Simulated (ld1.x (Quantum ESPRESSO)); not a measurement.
## mendelevium (Md): one change to an RRKJ potential, before and after

ld1.x (Quantum ESPRESSO) 7.5 input, shortened:

```
&input
   title='Md', zed=101., rel=1, dft='PZ', iswitch=3,
   config='[Rn] 5f13 6d0 7s2 7p0'
 /
 &inputp
   pseudotype=2, tm=.false., lloc=0,
   nlcc=.false.
 /
4
6P  2  1   6.00   0.00  2.25  2.25  0.0
6D  3  2   0.00   0.00  3.10  3.10  0.0
5F  4  3  13.00   0.00  1.45  1.45  0.0
6S  1  0   2.00   0.00  1.40  1.40  0.0
 &test
   configts(1)='5f13 6s2 6p6 6d0 7s2 7p0'
 /
```

Occupied shells without a wave of their own: 7s. They enter only through the test configuration that unscreens the potential.

All-electron outer shells of the reference configuration (LDA (PZ), scalar-relativistic, ld1.x):

```tsv
shell	level (eV)	outermost node (bohr)	outermost maximum (bohr)
5p	-292.14	0.35	0.60
5d	-141.51	0.37	0.67
6s	-62.31	0.65	1.12
6p	-25.50	0.75	1.38
5f	-5.55	0.36	0.81
7s	-4.31	1.47	3.11
7p	-0.86	1.97	5.00
6d	-0.54	0.89	2.45
```

Change: all radii scaled by about 1.20 (s 1.68, p 2.70, d 3.70, f 1.74 bohr).

Cutoffs: the cutoffs (Ry, on a coarse ladder) from which the occupation-weighted sum of valence levels, in a spherical-Bessel basis at the reference potential, stays within 10 and 1 mRy of its value at 400 Ry; they do not see the model core or the augmentation charge, which bear on the density cutoff. Errors are all-electron minus pseudo energies relative to the spin-unpolarised reference configuration.

Q: Predict the effect on cutoff, ghosts and configuration errors.

A: The potential gets softer (120 Ry and 160 Ry → 100 Ry and 140 Ry); the miss of the reference levels goes from 0.09 to 0.41 eV; of the 9 tests that both files solve, the error grows in 8 and shrinks in 1 by more than 15 % and 0.3 meV (median size 104.6 → 456.9 meV); neither file shows a bound ghost. A larger radius leaves more room for a smooth pseudo-wave, so fewer plane waves are needed.

```tsv
quantity	base	changed
cutoff, loose	120 Ry	100 Ry
cutoff, tight	160 Ry	140 Ry
loose cutoff by channel (10 mRy a level)	p 12 Ry, f 100 Ry, s 70 Ry	p 12 Ry, f 70 Ry, s 50 Ry
bound ghosts	none	none
largest miss of a reference level, eV	0.09	0.41
error for 5f13 6s2 6p6 6d0 7s1 7p0, meV [ΔE 7.09 eV]	-125	-556
error for 5f13 6s2 6p6 6d0 7s0 7p0, meV [ΔE 20.14 eV]	-327	-1457
error for 5f12 6s2 6p6 6d0 7s0 7p0, meV [ΔE 48.36 eV]	-410	-2065
error for 5f13 6s2 6p6 6d1 7s1 7p0, meV [ΔE 3.75 eV]	-92	-412
error for 5f13 6s2 6p6 6d0 7s1.5 7p0, meV [ΔE 2.83 eV]	-54	-240
error for 5f12 6s2 6p6 6d1 7s2 7p0, meV [ΔE 6.98 eV]	+66	+157
error for 5f13 6s2 6p6 6d0 7s0 7p1, meV [ΔE 11.88 eV]	-219	-1119
error for 5f13 6s2 6p6 6d0 7s2 7p0 (spin-polarised), meV [ΔE -0.13 eV]	+105	+88
error for 5f13 6s2 6p6 6d0 7s1 7p0 (spin-polarised), meV [ΔE 6.76 eV]	-14	-457
```

Base: The 7s level has no wave, so the channel is fitted at the deeper level alone: the likely source of the large errors. Changed file: The 7s level has no wave, so the channel is fitted at the deeper level alone: the likely source of the large errors.

Timing: of two timed runs behind this, the shorter took 4.1 s of wall time and the longer 4.2 s, on one thread (processor not recorded).
